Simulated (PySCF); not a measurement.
B(H)(Cl)2(HNMe2) (C2H8BCl2N), SMILES N(C)C.ClBCl (of its parts, which are bonded in the computed structure), neutral, multiplicity 1.

The structure is a stationary point at PBE0-D3(BJ)/def2-SVP. The structure was generated by enumeration; whether it is a known compound was not checked.

Vertical ionisation energy (IE) and electron affinity (EA) in eV. Rows of orbital energies are one-electron estimates. Where ΔSCF, EOM or ADC give a negative EA the extra electron is unbound and the value depends on the basis.

```tsv
level	IE	EA
−ε(HOMO), −ε(LUMO), HF/def2-TZVP (PySCF)	10.95	-2.97
−ε(HOMO), −ε(LUMO), PBE/def2-TZVP (PySCF)	6.36	0.54
```
